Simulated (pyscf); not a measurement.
`[CH3][C+]=[CH][CH3]` → `[CH2+][CH]=[CH][CH3]`, a hydrogen shift (singlet surface; C–H broken, C–H formed). Single points on ωB97X-D3(BJ)/def2-SVP structures (PySCF, gas phase). Correlated levels are frozen-core, on RHF or UHF. ΔMP2 is the change of the MP2 total energy from the triple- to the quadruple-zeta basis. Energies in kJ/mol from the reactant's lowest minimum found.

Small-basis levels: PySCF, no dispersion term, spherical d functions. AM1 to PM7: differences of heats of formation from MOPAC. GFN2-xTB: tblite. Cost: rough CPU time at the saddle relative to B3LYP/6-31G*, from one job on a shared machine.

```tsv
level	barrier	reaction energy	cost
MP2/6-31G*	83.6	-91.7	0.10
SVWN5/6-31G*	…	-69.8	1
B3LYP/STO-3G	116.9	-88.5	0.6
B3LYP/LANL2DZ	…	-88.9	0.8
B3LYP/6-31G*	83.7	-83.5	1
B3LYP/6-311+G**	79.8	-79.3	2
B3LYP/def2-SVP	76.6	-80.4	1
GFN2-xTB	88.3	-16.0	–
AM1	62.9	-85.2	–
CCSD(T)/def2-TZVPP + ΔMP2(QZVPP)	…	-79.6	–
```

Q: Fill in the missing entries.

A: 
- SVWN5/6-31G*, barrier: 74.9
- B3LYP/LANL2DZ, barrier: 93.5
- CCSD(T)/def2-TZVPP + ΔMP2(QZVPP), barrier: 75.8

Against the last row the barrier runs from -12.8 (AM1) to +41.2 kJ/mol (B3LYP/STO-3G); B3LYP/def2-SVP happens to lie closest here (0.8 kJ/mol apart). CCSD(T)/def2-TZVPP + ΔMP2(QZVPP) has limits of its own. On the product side the descent ends in the cis isomer of the allylic cation, 12.5 kJ/mol over the lowest minimum found (trans, used for the reaction energies) and 144.6 kJ/mol under the saddle at ωB97X-D3(BJ). This is the saddle that the search found; another between the same sides may lie lower. The CCSD(T) − MP2 part came from the unnamed code, without density fitting, on the same reference.
